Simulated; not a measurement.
A geometry optimisation was started from the structure below. Al2(mu-H)2(OH)4 (intended: bonds 1 Al–Al, 2 Al–H, 4 Al–O, 4 H–O; the bridging H3 and H8 sit off-centre and each is counted on its nearer Al only), torsions set: O4-Al1-Al2-O9 = 120 deg. In this start H3 and H8 are crowded close together.

```xyz
12

Al     1.2738    -0.0218     0.0023
Al    -1.2670     0.1644     0.0629
H     -0.2449    -0.7361    -0.8774
O      2.0336     0.0738     1.4480
H      2.4119     0.1542     2.3101
O      1.9417     0.0791    -1.4885
H      2.2168     0.0845    -2.3907
H      0.0797    -1.1649     0.0307
O     -1.9247     1.4032    -0.7787
H     -2.1847     2.1319    -1.3203
O     -2.0010    -0.7834     1.1771
H     -2.3352    -1.3849     1.8242
```
Charge 0, spin multiplicity 1.

Level of theory: PBE/def2-TZVP, restricted.

After 38 energy evaluations the energy has fallen by 159.2 kcal/mol and it rearranges. Against the intended bonding: Newly counted as bonds: Al1–O9 (3.59 → 1.86 Å), Al2–H8 (1.89 → 1.76 Å). The H3 bridge opens, leaving H3 terminal on Al2, and the Al atoms end bridged by H8 and the O9 hydroxyl. The end point (C1): minimum.

Final geometry:
```xyz
12

Al     1.2466     0.2904    -0.1920
Al    -1.2979    -0.6788    -0.1849
H     -2.0728    -1.3495    -1.3956
O      1.8722     0.7406     1.3352
H      1.3813     0.5480     2.1451
O      2.3330     0.3664    -1.5078
H      2.0416     0.2565    -2.4215
H      0.3679    -1.2327    -0.1327
O     -0.4660     0.9428    -0.5333
H     -0.7961     1.8016    -0.2270
O     -1.9382    -0.5650     1.4098
H     -2.6717    -1.1203     1.7045
```

Bonds are judged by distance (1.2 times the sum of covalent radii, 1.32 for bridging hydrogen, 1.5 where pieces are held stiffly; atoms across a flat four-ring of two O, N, S or halogen bridges, and doubly bridged s-block atoms, are not joined).
